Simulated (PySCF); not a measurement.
HSi, SMILES [SiH] (connectivity only; charge and spin as stated), charge +1, multiplicity 1. Heavy atoms are numbered as in [SiH:1]. Hydrogens are named by the atom that carries them.

Geometry: r2SCAN-D4/def2-TZVPD.

Level of theory: r2SCAN/def2-TZVPD (PySCF).

ESP charges are fitted to the potential on shells at 1.4 to 2.0 van der Waals radii. Atomic charges (e), one atom of each kind:

| atom | IAO | meta-Löwdin | ESP fit |
|---|---|---|---|
| Si1 (SiH) | 1.06 | [?] | 0.96 |
| H on Si1 | -0.06 | [?] | 0.04 |

Task: Complete the blanks. (Estimate from the structure and the level; the computed values follow.)

Result: 
- Si1 (SiH), meta-Löwdin: 1.02
- H on Si1, meta-Löwdin: -0.02
